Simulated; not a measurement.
Si₆C⁻, relaxed as a doublet with UKS PBE-D4/def2-SVPD, starting from the GFN1-xTB geometry. Force threshold 0.02 eV/Å.

Another isomer (doublet) lies 0.03 eV lower at PBE0-D4/def2-TZVPD; other spin states weren't run for this one.

Start:

```xyz
7

C    -0.073    1.402    0.831
Si   -0.395    2.061   -0.829
Si    0.201    1.314    2.627
Si    0.954   -0.348    1.232
Si   -0.736   -2.248   -2.157
Si   -0.171   -0.115   -1.621
Si    0.222   -2.066   -0.082
```

```
step  energy (eV)  largest force component (eV/Å)  SCF passes
   1  -48260.6417                           0.432          43
   2  -48260.7383                           0.340          33
   3  -48260.7561                           0.301          33
   4  -48260.7622                           0.480          36
   5  -48260.7822                           0.167          29
   6  -48260.8211                           0.272          37
   7  -48260.8538                           0.272          32
   8  -48260.8956                           0.302          32
   9  -48260.9475                           0.335          31
  10  -48261.0165                           0.581          31
  11  -48261.0690                           0.285          31
  12  -48261.1421                           0.375          35
  13  -48261.1771                           0.459          36
  14  -48261.2124                           0.229          32
  15  -48261.3324                           0.422          35
  16  -48261.5873                           0.562          30
  17  -48261.8200                           0.419          31
  18  -48261.9662                           0.429          30
  19  -48262.0011                           0.131          30
  20  -48262.0053                           0.060          25
  21  -48262.0067                           0.082          25
  22  -48262.0086                           0.046          24
  23  -48262.0090                           0.017          24
```

Force components are those of the run's own axes.

End:

```csv
atom,x (Å),y (Å),z (Å)
C1,-0.3535,1.0177,0.6598
Si2,0.0294,2.1740,-0.6995
Si3,-0.2719,0.1483,2.2632
Si4,1.6256,0.3490,0.4053
Si5,-0.7893,-2.2350,-1.6086
Si6,-0.0158,-0.0338,-1.5244
Si7,-0.2245,-1.4201,0.5043
```

Bonds formed: Si3–Si7, Si4–Si6 (atoms count from 1).

No frequencies were taken in this run, so the end may be a saddle point.

It took 85 s on 4 threads of Arm Neoverse V1 on a shared host.
